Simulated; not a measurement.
Task: Rn LII, 35 electrons, occupied as [Ar] 3d10 4s2 4p5. All-electron calculation, Dirac Kohn-Sham, PBE, spin-unpolarised, spherical densities, point nucleus; open shells are shared between the two j in proportion to 2j + 1. Program: a radial shooting solver on a logarithmic mesh with Libxc functionals.

Spin-orbit splittings of the eigenvalues, e(l+1/2) - e(l-1/2), with zeta = 2 splitting/(2l+1) and mean radii in bohr:

| shell | occ. | splitting (eV) | zeta (eV) | <r> j=l-1/2 | <r> j=l+1/2 |
|---|---|---|---|---|---|
| 2p | 6 | ? | ? | 0.05097 | 0.06036 |
| 3p | 6 | 645.9 | 430.6 | 0.1508 | 0.1669 |
| 3d | 10 | 136.9 | 54.75 | 0.1441 | 0.1489 |
| 4p | 5 | 215.3 | 143.5 | 0.3160 | 0.3392 |

Estimate the 2p splitting.

Result: 2757 eV (zeta = 1838 eV).

The calculation behind this took 0.13 s on one thread (processor not recorded).
